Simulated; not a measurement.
Values are calculated unless marked as measured or tabulated.
Pd, configuration [Kr] 4d10.

Level of theory: scalar-relativistic Kohn-Sham, exchange-only PBE, spin-polarised, spherical densities, point nucleus (a radial shooting solver on a logarithmic mesh with Libxc functionals).

Energy parts (eV):
| part | energy |
|---|---|
| total | -137240.318 |
| kinetic | 142414.570 |
| electron-nucleus | -331736.446 |
| Hartree | 55930.360 |
| exchange | -3848.802 |

Orbitals (lengths in bohr, moments of r in powers of bohr):
| orbital | occ. | eigenvalue (eV) | <1/r> |
|---|---|---|---|
| 1s | 2 | -24167.07 | 48.24 |
| 2s | 2 | -3527.818 | 10.94 |
| 2p | 6 | -3162.879 | 10.58 |
| 3s | 2 | -635.2027 | 3.826 |
| 3p | 6 | -515.2771 | 3.645 |
| 3d | 10 | -324.7855 | 3.419 |
| 4s | 2 | -84.6208 | 1.455 |
| 4p | 6 | -50.4647 | 1.300 |
| 4d | 10 | -3.3238 | 0.8752 |
| 5s | 0 | -2.9476 | 0.3577 |

The highest occupied level is 4d at -3.324 eV. The density falls to 0.001 e/bohr^3 at r = 4.15 bohr. For comparison, the ionisation energy in NIST's Atomic Spectra Database is 8.337 eV (measured). In exact Kohn-Sham theory the highest level is minus the ionisation energy, but local and semilocal functionals leave it too shallow, through self-interaction and a potential that decays too fast; potentials with the right tail come closer.

Timing: the calculation behind this took 0.27 s on one thread (processor not recorded).
